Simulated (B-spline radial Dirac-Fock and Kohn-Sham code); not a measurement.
**Compton profile of Am³⁺**

System: americium as Am³⁺ in the configuration [Rn] 5f6.

The run's input, task.json:

```json
{"items": [{
  "Z": 95,
  "q": 3,
  "cfg": [[1, 0, 2], [2, 0, 2], [2, 1, 6], [3, 0, 2], [3, 1, 6], [3, 2, 10], [4, 0, 2], [4, 1, 6], [4, 2, 10], [4, 3, 14], [5, 0, 2], [5, 1, 6], [5, 2, 10], [5, 3, 6], [6, 0, 2], [6, 1, 6]],
  "A": 243,
  "rrms": 5.9048,
  "do": ["scatter"],
  "s": [0.0, 0.07, 0.09, 0.11, 0.14, 0.17, 0.21, 0.26, 0.33, 0.41, 0.51, 0.64, 0.8, 1.0, 1.25, 1.56, 1.95, 2.44, 3.05, 3.81, 4.76, 5.94, 7.42],
  "pz": [0, 0.1, 0.2, 0.3, 0.4, 0.5, 0.6, 0.8, 1.0, 1.2, 1.4, 1.6, 1.8, 2.0, 2.5, 3.0, 4.0, 5.0, 7.0, 10.0, 15.0, 20.0, 30.0, 40.0, 60.0, 100.0],
  "hv_scatter": [1000, 2000, 8047.8, 10000, 20000, 30000, 500000, 1000000]
}]}
```

Command: `python xray_run.py task.json out`

Method: the impulse approximation on configuration-average Dirac-Fock orbitals. Computed with a radial atomic solver. pz is in atomic units of momentum; subshell profiles are per electron, for a selection of subshells; open shells are spread over both j values by their weights.

| pz | J total | J 2p1/2 | J 3p3/2 | J 5d5/2 | J 6p3/2 |
| --- | --- | --- | --- | --- | --- |
| 0 | 9.676 | 0.0121 | 0.0364 | 0.139 | 0.406 |
| 0.2 | 9.610 | 0.0121 | 0.0364 | 0.139 | 0.405 |
| 0.3 | 9.521 | 0.0121 | 0.0364 | 0.139 | 0.402 |
| 0.4 | 9.389 | 0.0121 | 0.0364 | 0.139 | 0.395 |
| 0.5 | 9.211 | 0.0121 | 0.0364 | 0.139 | 0.381 |
| 0.6 | 8.988 | 0.0121 | 0.0364 | 0.139 | 0.361 |
| 0.8 | 8.430 | 0.0121 | 0.0364 | 0.139 | 0.301 |
| 1 | 7.800 | 0.0121 | 0.0364 | 0.138 | 0.227 |
| 1.2 | 7.193 | 0.0121 | 0.0364 | 0.137 | 0.154 |
| 1.4 | 6.666 | 0.0121 | 0.0364 | 0.136 | 0.0966 |
| 1.6 | 6.234 | 0.0121 | 0.0364 | 0.133 | 0.0578 |
| 1.8 | 5.878 | 0.0121 | 0.0364 | 0.128 | 0.0355 |
| 2 | 5.571 | 0.0121 | 0.0364 | 0.122 | 0.0249 |
| 2.5 | 4.873 | 0.0121 | 0.0363 | 0.103 | 0.0201 |
| 3 | 4.194 | 0.0121 | 0.0362 | 0.0787 | 0.0187 |
| 4 | 3.086 | 0.0121 | 0.0357 | 0.0360 | 0.00856 |
| 5 | 2.453 | 0.0121 | 0.0349 | 0.0136 | 0.00286 |
| 7 | 1.817 | 0.0121 | 0.0317 | 0.00572 | 0.00190 |
| 10 | 1.139 | 0.0120 | 0.0237 | 0.00394 | 0.000579 |
| 15 | 0.5659 | 0.0115 | 0.0100 | 0.000601 | 0.000203 |
| 20 | 0.3253 | 0.0106 | 0.00330 | 0.000407 | 0.000105 |
| 30 | 0.1321 | 0.00792 | 0.00158 | 0.000206 | 1.49e-05 |
| 40 | 0.06403 | 0.00516 | 0.00129 | 5.82e-05 | 1.32e-05 |
| 60 | 0.02119 | 0.00187 | 0.000396 | 4.67e-06 | 4.52e-06 |
| 100 | 0.005119 | 0.000278 | 3.13e-05 | < 1e-6 | < 1e-6 |

J(0) = 9.676. The 6p3/2 subshell gives the largest part, 17 %.

Mean momentum ⟨p⟩ by subshell (a.u.): 1s1/2 119, 2s1/2 42.1, 2p1/2 54.4, 2p3/2 42.9, 3s1/2 20.7, 3p1/2 24.7, 3p3/2 21.2, 3d3/2 25.5, 3d5/2 24.5, 4s1/2 11.1, 4p1/2 12.5, 4p3/2 11.1, 4d3/2 12.5, 4d5/2 12.1, 4f5/2 13.3, 4f7/2 13.1, 5s1/2 5.61, 5p1/2 6.05, 5p3/2 5.38, 5d3/2 5.48, 5d5/2 5.28, 5f5/2 4.19, 5f7/2 4.09, 6s1/2 2.39, 6p1/2 2.44, 6p3/2 2.09.
